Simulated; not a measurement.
The same ligand exchange along the group B, Al, In.

Computed with an electronic-structure code on PBE0-D4/def2-TZVP structures; ΔE is electronic, products minus reactants. CCSD(T)/CBS adds triple-zeta CCSD(T) − MP2 to the extrapolated MP2 energy (def2 sets, frozen cores). DFT in def2-TZVPP. Elements past krypton have def2 core potentials. For In outer-core shells are correlated without core-valence functions, which leaves a few kJ/mol of doubt a bond.

| reaction | ωB97M-V (kcal/mol) |
| --- | --- |
| `BC(C)F` + CH₃NH₂ → `BNC` + `CCF` | -39.4 |
| `C[CH](F)[AlH2]` + CH₃NH₂ → `C[NH][AlH2]` + `CCF` | -31.6 |
| `C[CH](F)[InH2]` + CH₃NH₂ → `C[NH][InH2]` + `CCF` | -15.3 |

Q: Give the CCSD(T)/CBS values in the same order. (An estimate is asked.)

A: Computed: -39.5, -32.2, -16.9 kcal/mol.

Largest T1 diagnostic: 0.016, for `C[NH][InH2]`.

Wall times of runs on species here: PBE0-D4/def2-TZVP vibrational analysis (8 runs), 25 s to 3.6 min each. They ran on 2 to 4 threads of Arm Neoverse V1 or Arm Neoverse V2 (where recorded). Some shared hosts; development build.
